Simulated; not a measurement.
All-electron atom: Sb34+ in [He] 2s2 2p5 3s2 3p5 3d1 (not the ground configuration). Method: scalar-relativistic Kohn-Sham, TASK exchange with Perdew-Wang LDA correlation, spin-polarised, spherical densities, finite nucleus; open shells are filled with parallel spins first (spin-orbit coupling, left out, can overturn this in heavy ions); meta-GGA in the generalised Kohn-Sham scheme; Fermi nuclear charge, rms radius 4.6802 fm; computed with a radial shooting solver on a logarithmic mesh with Libxc functionals.

Normalised radial functions P(r) = r R(r), r in bohr:

```
   r/bohr * 3p down (the largest magnitude, 2.05, reaches the edge; | marks zero)
 0.001097                             *
 0.001523                             *
 0.002114                             *
 0.002935                             *
 0.004042                             *
  0.00561                             |*
 0.007788                             |*
  0.01081                             | *
  0.01501                             |   *
  0.02083                             |     *
  0.02892                             |         *
  0.04015                             |            *
  0.05574                             |               *
  0.07737                             |              *
   0.1074                             |      *
   0.1491                      *      |
    0.207       *                     |
   0.2873  *                          |
   0.3989           *                 |
   0.5537                      *      |
   0.7686                            *|
```

3p down: eigenvalue -2269.4 eV, 1 radial node at r = 0.128 bohr, <r> = 0.290 bohr, 90 % of the charge inside 0.429 bohr.

The run behind this took 0.14 s on one thread (processor not recorded).
